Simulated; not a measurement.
Isoelectronic series with 5 electrons, each ion in its NIST ground configuration. Calculated with a radial shooting solver on a logarithmic mesh with Libxc functionals: scalar-relativistic Kohn-Sham, PBEsol, spin-polarised, spherical densities, point nucleus; open shells are filled with parallel spins first (spin-orbit coupling, left out, can overturn this in heavy ions). Total energies (hartree) and orbital eigenvalues (eV) (* marks an orbital that is empty in some or all of the ions):

| ion | configuration | E (hartree) | 2p down* | 2p up | 2s down |
|---|---|---|---|---|---|
| Rn81+ | [He] 2s2 2p1 | -11197.7146 | -24412.36 | -24469.48 | -27001.36 |
| Fr82+ | [He] 2s2 2p1 | -11500.3236 | -25040.29 | -25098.16 | -27770.71 |
| Ra83+ | [He] 2s2 2p1 | -11808.8141 | -25677.42 | -25736.04 | -28556.54 |
| Ac84+ | [He] 2s2 2p1 | -12123.3243 | -26323.81 | -26383.17 | -29359.29 |
| Th85+ | [He] 2s2 2p1 | -12443.9995 | -26979.52 | -27039.63 | -30179.43 |
| Pa86+ | [He] 2s2 2p1 | -12770.9927 | -27644.62 | -27705.48 | -31017.46 |
| U87+ | [He] 2s2 2p1 | -13104.4651 | -28319.17 | -28380.79 | -31873.88 |
| Np88+ | [He] 2s2 2p1 | -13444.5871 | -29003.24 | -29065.62 | -32749.24 |
| Pu89+ | [He] 2s2 2p1 | -13791.5386 | -29696.91 | -29760.05 | -33644.13 |
| Am90+ | [He] 2s2 2p1 | -14145.5100 | -30400.23 | -30464.14 | -34559.15 |
| Cm91+ | [He] 2s2 2p1 | -14506.7028 | -31113.29 | -31177.96 | -35494.95 |
| Bk92+ | [He] 2s2 2p1 | -14875.3311 | -31836.14 | -31901.59 | -36452.23 |
| Cf93+ | [He] 2s2 2p1 | -15251.6219 | -32568.87 | -32635.10 | -37431.72 |
| Es94+ | [He] 2s2 2p1 | -15635.8169 | -33311.56 | -33378.57 | -38434.20 |
| Fm95+ | [He] 2s2 2p1 | -16028.1736 | -34064.26 | -34132.06 | -39460.50 |
| Md96+ | [He] 2s2 2p1 | -16428.9668 | -34827.07 | -34895.66 | -40511.53 |
| No97+ | [He] 2s2 2p1 | -16838.4901 | -35600.06 | -35669.44 | -41588.22 |
| Lr98+ | [He] 2s2 2p1 | -17257.0582 | -36383.31 | -36453.49 | -42691.62 |
| Rf99+ | [He] 2s2 2p1 | -17685.0084 | -37176.89 | -37247.88 | -43822.81 |
| Db100+ | [He] 2s2 2p1 | -18122.7037 | -37980.89 | -38052.69 | -44982.98 |

Cost: 20 timed runs behind this needed 0.08 s of wall time each, on one thread (processor not recorded).
